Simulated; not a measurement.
Frontier orbitals of CH$_{5}$GaOSn.

```xyz
9

O    -2.7372    0.6634    1.1269
C    -1.9768    0.6440    0.3029
Ga   -0.3764    0.5093   -1.1434
Sn    1.2973   -0.6544    0.5206
H    -0.2183    2.0526   -1.3871
H    -1.1380   -0.3959   -2.1762
H     2.7950   -0.9601   -0.2485
H     1.6341    0.3006    1.9031
H     0.7202   -2.1596    1.1018
```

Total charge 0; spin multiplicity 1. Correlated methods include outer-core shells of Ga, Sn, which these sets cover unevenly. Scalar relativity is left out up to krypton. Sn: def2 effective core potential. The bonds changed during the relaxation, so this is another structure than the one it started from. Geometry: relaxed with PBE0-D4/def2-TZVP. Basis def2-TZVPP, the Gaussian-basis code of the program.

```
functional  HOMO (eV)  LUMO (eV)  gap (eV)
       PBE      -6.31      -3.10      3.21
      PBE0      -7.25      -2.14      5.11
   ωB97M-V      -9.16      -0.01      9.15
```

A quarter of exact exchange (PBE0) shifts PBE's HOMO by −0.93 eV and its LUMO by +0.95 eV; full exchange at long range (ωB97M-V) shifts them by −2.85 and +3.09 eV. The gap opens from 3.22 to 9.15 eV, since occupied levels lose self-interaction and empty ones feel all the electrons.

Wall times of runs on this molecule (9 atoms): PBE0-D4/def2-TZVPP single point, 1.6 s; B97M-V/def2-TZVPP single point, 3.7 s; wB97M-V/def2-TZVPP single point, 5.5 s; PBE0-D4/def2-TZVP vibrational analysis, 73 s; PBE0-D4/def2-TZVP relaxation, 2.7 min. They ran on 4 threads of Intel Xeon 6975P-C. The hosts were shared with other jobs. The program was a development build.
